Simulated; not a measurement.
All-electron atom: Kr16+ in [Ar] 3d2 (the NIST ground configuration).

All-electron calculation, Dirac Kohn-Sham, PBEsol, spin-unpolarised, spherical densities, point nucleus; open shells fill j = l - 1/2 first. Program: a radial shooting solver on a logarithmic mesh with Libxc functionals.

Energy parts (hartree):
part                       energy
total                 -2658.68387
kinetic                2734.92451
electron-nucleus      -6012.68101
Hartree                 695.83835
exchange-correlation    -76.76571

Orbitals (lengths in bohr, moments of r in powers of bohr):
\begin{tabular}{lrrrrr}
orbital & occ. & eigenvalue (hartree) & <r^2> & <r> & small-component weight \\ \hline
1s1/2 & 2 & -540.0979 & 0.002321 & 0.04151 & 1.70e-02 \\
2s1/2 & 2 & -88.82850 & 0.03927 & 0.1825 & 3.42e-03 \\
2p1/2 & 2 & -82.32073 & 0.03008 & 0.1567 & 3.40e-03 \\
2p3/2 & 4 & -80.33445 & 0.03146 & 0.1606 & 3.32e-03 \\
3s1/2 & 2 & -27.07524 & 0.2663 & 0.4834 & 1.03e-03 \\
3p1/2 & 2 & -24.79736 & 0.2589 & 0.4733 & 9.95e-04 \\
3p3/2 & 4 & -24.41609 & 0.2665 & 0.4805 & 9.76e-04 \\
3d3/2 & 2 & -20.70270 & 0.2275 & 0.4406 & 8.89e-04 \\
3d5/2 & 0 & -20.62742 & 0.2295 & 0.4427 & 8.83e-04 \\
4s1/2 & 0 & -12.45085 & 1.103 & 0.9918 & 4.21e-04 \\
4p1/2 & 0 & -11.58854 & 1.145 & 1.007 & 4.03e-04 \\
4p3/2 & 0 & -11.47203 & 1.169 & 1.018 & 3.98e-04 \\
\end{tabular}

The highest occupied level is 3d3/2 at -563.35 eV. The density falls to 0.001 e/bohr^3 at r = 1.35 bohr.

Run time: the calculation behind this took 0.06 s on one thread (processor not recorded).
